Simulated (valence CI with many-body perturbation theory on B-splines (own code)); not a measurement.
Fm⁸⁷⁺: calculated level list

Level of theory: valence CI with perturbative core correlation (CI+MBPT): three valence electrons over a frozen Dirac-Fock core [Ne], a basis of 11 s, 11 p, 9 d, 7 f, 5 g, 2 h, 1 i functions for each j, with the one-electron correlation potential Σ1, the two-electron term Σ2, the three-electron term Σ3, Breit, model QED; selected CI, second order for the rest (own B-spline code, finite nucleus).

No measured spectrum was set against this ion. As an estimate, large intervals hold to a few tenths of a per cent, small ones and those within an open d or f shell to about a per cent.

Levels 46 to 70 of 70, with energies above the lowest level, (3s^2 3p1/2) J=1/2. "Leading %" is the weight of the configuration and term that name the level; weights of strongly mixed levels are sums over their largest components and can fall short. In the jj column 3d3/2^4 stands for four electrons in 3d with j = 3/2. Lifetimes count E1, E2, E3, M1 and M2 decay at the calculated energies, and are blank where another channel may lead or the interval is too uncertain; long ones can be off by a factor of two.

| No. | Configuration | Term | J | E (Ry) | Leading % | Lifetime | Second component | Leading jj |
| --- | --- | --- | --- | --- | --- | --- | --- | --- |
| 46 | 3s 3p 3d | 2F° | 7/2 | 307.73 | 70 | 20.7 fs | 18 % 3s 3p 3d 4D° | 3s 3p3/2 3d5/2 (100 %) |
| 47 | 3s 3d2 | 4F | 5/2 | 307.79 | 25 | 9.82 fs | 17 % 3s 3d2 2D | 3s 3d3/2^2 (60 %) |
| 48 | 3s 3p 3d | 2P° | 1/2 | 308.47 | 82 | 314 fs | 9 % 3s 3p 3d 4D° | 3s 3p3/2 3d5/2 (98 %) |
| 49 | 3s 3d2 | 4P | 1/2 | 309.70 | 38 | 10.1 fs | 26 % 3s 3d2 2S | 3s 3d3/2^2 (73 %) |
| 50 | 3s 3p 3d | 2P° | 3/2 | 309.75 | 72 | 20.0 fs | 10 % 3s 3p 3d 4P° | 3s 3p3/2 3d5/2 (100 %) |
| 51 | 3s 3p 3d | 2D° | 5/2 | 309.93 | 61 | 20.9 fs | 22 % 3s 3p 3d 2F° | 3s 3p3/2 3d5/2 (98 %) |
| 52 | 3p 3d2 | 4G° | 5/2 | 322.61 | 50 | 110 fs | 37 % 3p 3d2 2F° | 3p1/2 3d3/2^2 (100 %) |
| 53 | 3p2 3d | 4D | 7/2 | 325.02 | 48 | 35.9 fs | 28 % 3p2 3d 4F | 3p1/2 3p3/2 3d5/2 (94 %) |
| 54 | 3p2 3d | 2G | 9/2 | 325.46 | 54 | 91.1 fs | 28 % 3p2 3d 4F | 3p1/2 3p3/2 3d5/2 (82 %) |
| 55 | 3p2 3d | 2P | 3/2 | 326.21 | 50 | 43.6 fs | 19 % 3p2 3d 4P | 3p1/2 3p3/2 3d5/2 (90 %) |
| 56 | 3p2 3d | 2D | 5/2 | 326.43 | 38 | 66.9 fs | 14 % 3p2 3d 2F | 3p1/2 3p3/2 3d5/2 (81 %) |
| 57 | 3s 3d2 | 4F | 7/2 | 327.23 | 35 | 63.5 fs | 30 % 3p2 3d 2F | 3p1/2 3p3/2 3d5/2 (52 %) |
| 58 | 3p 3d2 | 2P° | 1/2 | 327.57 | 50 | 32.8 fs | 36 % 3p 3d2 4D° | 3p1/2 3d3/2^2 (100 %) |
| 59 | 3p 3d2 | 2D° | 3/2 | 327.68 | 43 | 16.8 fs | 32 % 3p 3d2 4F° | 3p1/2 3d3/2^2 (100 %) |
| 60 | 3p2 3d | 4P | 5/2 | 327.98 | 43 | 32.6 fs | 28 % 3p2 3d 2F | 3p1/2 3p3/2 3d5/2 (90 %) |
| 61 | 3p2 3d | 2P | 1/2 | 328.85 | 37 | 125 fs | 31 % 3p2 3d 2S | 3p1/2 3p3/2 3d5/2 (72 %) |
| 62 | 3s 3d2 | 4F | 5/2 | 328.97 | 56 | 28.5 fs | 18 % 3s 3d2 4P | 3s 3d3/2 3d5/2 (96 %) |
| 63 | 3p2 3d | 2D | 3/2 | 329.49 | 44 | 34.9 fs | 15 % 3p2 3d 4D | 3p1/2 3p3/2 3d5/2 (82 %) |
| 64 | 3s 3d2 | 4P | 3/2 | 329.74 | 77 | 32.6 fs | 11 % 3s 3d2 2D | 3s 3d3/2 3d5/2 (98 %) |
| 65 | 3s 3d2 | 4F | 7/2 | 329.75 | 42 | 25.1 fs | 24 % 3p2 3d 2F | 3s 3d3/2 3d5/2 (64 %) |
| 66 | 3s 3d2 | 2G | 9/2 | 331.18 | 60 | 18.6 fs | 22 % 3s 3d2 4F | 3s 3d3/2 3d5/2 (82 %) |
| 67 | 3s 3d2 | 2G | 7/2 | 331.92 | 56 | 19.9 fs | 21 % 3s 3d2 2F | 3s 3d3/2 3d5/2 (80 %) |
| 68 | 3s 3d2 | 2F | 5/2 | 331.97 | 40 | 16.4 fs | 25 % 3s 3d2 4P | 3s 3d3/2 3d5/2 (75 %) |
| 69 | 3s 3d2 | 2P | 3/2 | 332.83 | 35 | 16.3 fs | 19 % 3s 3d2 2D | 3s 3d3/2 3d5/2 (74 %) |
| 70 | 3s 3d2 | 2P | 1/2 | 333.76 | 47 | 15.2 fs | 24 % 3s 3d2 4P | 3s 3d3/2 3d5/2 (71 %) |

Time and hardware: the run behind this took 96 s on one thread of Arm Neoverse V1. The host was shared, so the time is rough.
